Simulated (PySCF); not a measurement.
C6H6FN.
SMILES: `c1c(F)cccc1N`

Theory: CAM-B3LYP/def2-SVPD in PySCF (dipole) on a GFN2-xTB geometry, gas phase.

Masses are those of the commonest isotopes; rigid-rotor values at the optimised geometry. 

Question: What are A, B and C (GHz)?

Answer: Ia = 134.32, Ib = 279.92, Ic = 413.97 u·Å²; 505379 MHz·u·Å²/I gives 3763, 1805 and 1221 MHz, that is A = 3.7625, B = 1.8054, C = 1.2208 GHz.

Question: Classify the top.

Answer: An asymmetric top; Ray's κ = -0.540.

Question: What does the inertial defect say?

Answer: Not planar: Δ = Ic − Ia − Ib = -0.26 u·Å². For a rigid frame Δ = −2 Σ m c², so Σ m c² = 0.13 u·Å² lies off the ab plane: 0.09 from hydrogen and 0.04 from heavier atoms. The atom farthest from that plane is 0.22 Å away.

Question: Give the other two planar moments, Paa and Pbb, and the rms extents of the mass along the axes.

Answer: Paa = Σ m a² = (Ib + Ic − Ia)/2 = 279.79 and Pbb = Σ m b² = (Ia + Ic − Ib)/2 = 134.19 u·Å². With the mass M = 111.05 u, the rms extents √(P/M) along a, b and c are 1.59, 1.10, 0.03 Å.

Question: Where do the levels up to J = 2 lie, in MHz?

Answer: Above 0(0,0):
J = 1: 1(0,1) 3026, 1(1,1) 4983, 1(1,0) 5568
J = 2: 2(0,2) 8966, 2(1,2) 10451, 2(1,1) 12205, 2(2,1) 18076, 2(2,0) 18189

Question: Which types of transition are allowed, and where do some lines up to J = 3 fall?

Answer: The dipole components are |μa| = 2.83 D, |μb| = 0.05 D, |μc| = 0.76 D. The squared components, which scale the intensities, stand as 1.00 : 0.00 : 0.07 (a : b : c). Some lines, for components of 0.1 D or more:

```csv
type,branch,"J(Ka,Kc)",MHz,lower level (cm⁻¹)
a,Q,"3(2,1) ← 3(2,2)",538,0.906
a,Q,"1(1,0) ← 1(1,1)",585,0.166
c,Q,"3(1,3) ← 3(0,3)",969,0.588
c,Q,"2(1,2) ← 2(0,2)",1485,0.299
a,Q,"2(1,1) ← 2(1,2)",1754,0.349
c,Q,"1(1,1) ← 1(0,1)",1957,0.101
a,R,"1(0,1) ← 0(0,0)",3026,0.000
a,Q,"3(1,2) ← 3(1,3)",3494,0.620
c,Q,"3(2,2) ← 3(1,2)",5073,0.737
a,R,"2(1,2) ← 1(1,1)",5468,0.166
c,R,"1(1,0) ← 0(0,0)",5568,0.000
a,R,"2(0,2) ← 1(0,1)",5940,0.101
a,R,"2(1,1) ← 1(1,0)",6637,0.186
a,R,"3(1,3) ← 2(1,2)",8137,0.349
a,R,"3(0,3) ← 2(0,2)",8654,0.299
a,R,"3(2,2) ← 2(2,1)",9079,0.603
c,R,"2(1,1) ← 1(0,1)",9179,0.101
a,R,"3(2,1) ← 2(2,0)",9504,0.607
a,R,"3(1,2) ← 2(1,1)",9877,0.407
c,Q,"3(3,1) ← 3(2,1)",10774,0.924
c,R,"2(2,0) ← 1(1,0)",12621,0.186
c,R,"2(2,1) ← 1(1,1)",13093,0.166
c,R,"3(1,2) ← 2(0,2)",13116,0.299
c,R,"3(2,1) ← 2(1,1)",15488,0.407
c,R,"3(2,2) ← 2(1,2)",16704,0.349
c,R,"3(3,0) ← 2(2,0)",20292,0.607
c,R,"3(3,1) ← 2(2,1)",20391,0.603
```

Stationary, but not proved a minimum. Constants of a rigid frame at the computed geometry: no zero-point averaging, no centrifugal distortion. A rigid rotor knows nothing of inversion at nitrogen, which can split or shift real lines. Quadrupole hyperfine structure (14N) is left out.

Conformer computed: `[NH2:1][c:2]1[cH:3][cH:4][cH:5][c:6]([F:7])[cH:8]1`: H–N1–C2–C3 20°, H–N1–C2–C3 163°.

The TDDFT CAM-B3LYP/def2-SVPD run behind this (14 atoms in its input) needed 42 s of wall time on one thread (processor not recorded).
